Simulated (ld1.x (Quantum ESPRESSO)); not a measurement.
Pseudopotential generation for nickel (Ni): PAW, PBE, scalar-relativistic.

Input for ld1.x (Quantum ESPRESSO) 7.5:

```
&input
   title='Ni', zed=28., rel=1, dft='PBE', iswitch=3,
   config='[Ar] 3d8 4s2 4p0',
   nld=3, rlderiv=2.70, eminld=-7.0, emaxld=5.0, deld=0.02
 /
 &inputp
   pseudotype=3, lpaw=.true., tm=.true., lloc=-2, rcloc=1.25,
   nlcc=.true., new_core_ps=.true.,
   which_augfun='PSQ', rmatch_augfun_nc=.true.,
   file_pseudopw='Ni.UPF', file_wfcaegen='ae.wfc', file_wfcncgen='nc.wfc', file_beta='beta', file_chi='chi', file_wfcusgen='us.wfc'
 /
6
4S  1  0   2.00   0.00  2.30  2.50  0.0
4S  1  0   0.00   4.30  2.30  2.50  0.0
3P  2  1   6.00   0.00  1.10  1.30  0.0
4P  3  1   0.00   0.00  1.10  1.30  0.0
3D  3  2   8.00   0.00  1.10  1.45  0.0
3D  3  2   0.00  -0.30  1.10  1.45  0.0
 &test
   configts(1)='3p6 3d8 4s2 4p0'
 /
```

Command:

```bash
ld1.x < Ni.in > Ni.out
```

The program printed (shortened: banner, matrices, multipoles, cross overlaps and the repeated all-electron block are left out):

```
Program LD1 v.7.5
     --------------------------- All-electron run ----------------------------

     Ni
     scalar relativistic calculation

     atomic number is 28.00
     dft =PBE   lsd =0 sic =0 latt =0  beta=0.20 tr2=1.0E-14
     Exchange-correlation= PBE
                           (   1   4   3   4   0   0   0)
     mesh =1195 r(mesh) =  98.77016 a.u. xmin = -7.00 dx = 0.01250
     1 Ry =  13.60569312 eV, c = 137.03599908

     n l     nl                  e(Ry)          e(Ha)          e(eV)
     1 0     1S 1( 2.00)      -603.5861      -301.7930     -8212.2067
     2 0     2S 1( 2.00)       -72.1633       -36.0817      -981.8319
     2 1     2P 1( 6.00)       -62.0831       -31.0415      -844.6830
     3 0     3S 1( 2.00)        -8.1627        -4.0813      -111.0590
     3 1     3P 1( 6.00)        -5.2469        -2.6235       -71.3877
     3 2     3D 1( 8.00)        -0.6522        -0.3261        -8.8739
     4 0     4S 1( 2.00)        -0.4147        -0.2074        -5.6426
     4 1     4P 1( 0.00)        -0.0900        -0.0450        -1.2251

     final scf error:  5.8E-15 reached in  36 iterations

     Etot =   -3041.077413 Ry,   -1520.538706 Ha,  -41375.966038 eV

     Ekin =    3083.311555 Ry,    1541.655777 Ha,   41950.590818 eV
     Encl =   -7298.922555 Ry,   -3649.461277 Ha,  -99306.900411 eV
     Eh   =    1300.991314 Ry,     650.495657 Ha,   17700.888570 eV
     Exc  =    -126.457726 Ry,     -63.228863 Ha,   -1720.545015 eV

     normalization and overlap integrals

     s(1S/1S) =  1.000000  <r> =   0.0541  <r2> =    0.0039  r(max) =   0.0353
     s(2S/2S) =  1.000000  <r> =   0.2449  <r2> =    0.0708  r(max) =   0.2055
     s(2P/2P) =  1.000000  <r> =   0.2153  <r2> =    0.0569  r(max) =   0.1641
     s(3S/3S) =  1.000000  <r> =   0.7400  <r2> =    0.6327  r(max) =   0.6410
     s(3P/3P) =  1.000000  <r> =   0.7785  <r2> =    0.7159  r(max) =   0.6491
     s(3D/3D) =  1.000000  <r> =   1.0109  <r2> =    1.3884  r(max) =   0.6331
     s(4S/4S) =  1.000000  <r> =   2.8073  <r2> =    9.2343  r(max) =   2.2374
     s(4P/4P) =  1.000000  <r> =   4.3854  <r2> =   23.4935  r(max) =   3.1750

     ------------------------ End of All-electron run ------------------------

     --------------------- Generating PAW atomic setup --------------------

      Generating local potential from pseudized AE potential:
      Matching radius rcloc =   1.2500
      Enforcing V''(0)=0 (lloc=-2)

      Local pseudo, rcloc= 1.243 Estimated cut-off energy=    20.66 Ry

      Computing core charge for nlcc:

       r > 0.35 : true rho core
      Core charge pseudized with two Bessel functions
      Integrated core pseudo-charge :   9.16
      Wfc-us  4S rcutus= 2.504  Estimated cut-off energy=     7.31 Ry
      Wfc-us  4S rcutus= 2.504  Estimated cut-off energy=    18.45 Ry
      Wfc-us  3P rcutus= 1.307  Estimated cut-off energy=    49.44 Ry
      Wfc-us  4P rcutus= 1.307  Estimated cut-off energy=    92.56 Ry
      Wfc-us  3D rcutus= 1.445  Estimated cut-off energy=    55.78 Ry
      Wfc-us  3D rcutus= 1.445  Estimated cut-off energy=    59.15 Ry

     Required augmentation: PSQ   radius:    2.500000

     Q pseudized with Bessel functions
     Expected ecutrho=     331.4002 due to l1=  2   l2=  2

     Estimated PAW energy = -348.547328 Ryd

     ------------------- End of pseudopotential generation -------------------

     Computing logarithmic derivative in   2.71574
     Computing logarithmic derivative in   2.71574
     Computing the partial wave expansion
     R is outside the sphere for l=    0 j= 0.00
     R is outside the sphere for l=    0 j= 0.00
     R is outside the sphere for l=    1 j= 0.00
     R is outside the sphere for l=    1 j= 0.00
     R is outside the sphere for l=    2 j= 0.00
     R is outside the sphere for l=    2 j= 0.00

     ---------------------- Testing the pseudopotential ----------------------

     Ni
     scalar relativistic calculation

     atomic number is 28.00   valence charge is 16.00
     dft = SLA  PW   PBX  PBC   lsd =0 sic =0 latt =0  beta=0.20 tr2=1.0E-14
     mesh =1195 r(mesh) =  98.77016 xmin = -7.00 dx = 0.01250

     n l     nl             e AE (Ry)        e PS (Ry)    De AE-PS (Ry)
     2 1     3P   1( 6.00)       -5.24690       -5.24691        0.00000
     3 2     3D   1( 8.00)       -0.65222       -0.65223        0.00001
     1 0     4S   1( 2.00)       -0.41473       -0.41473        0.00000
     3 1     4P   1( 0.00)       -0.09004       -0.09004       -0.00000

     eps = 7.4E-15  iter =  5

     Etot =   -3041.077413 Ry,   -1520.538706 Ha,  -41375.966038 eV
     Etotps =  -348.547342 Ry,    -174.273671 Ha,   -4742.228171 eV

     Ekin =     316.459074 Ry,     158.229537 Ha,    4305.645045 eV
     Encl =    -764.345329 Ry,    -382.172665 Ha,  -10399.447991 eV
     Ehrt =     225.796633 Ry,     112.898317 Ha,    3072.119701 eV
     Ecxc =    -126.457720 Ry,     -63.228860 Ha,   -1720.544926 eV
     (Ecc =     -43.622381 Ry,     -21.811191 Ha,    -593.512736 eV)

     ---------------------- End of pseudopotential test ----------------------
```

Generation and configuration tests took about 3.3 s on one core of a shared server CPU.
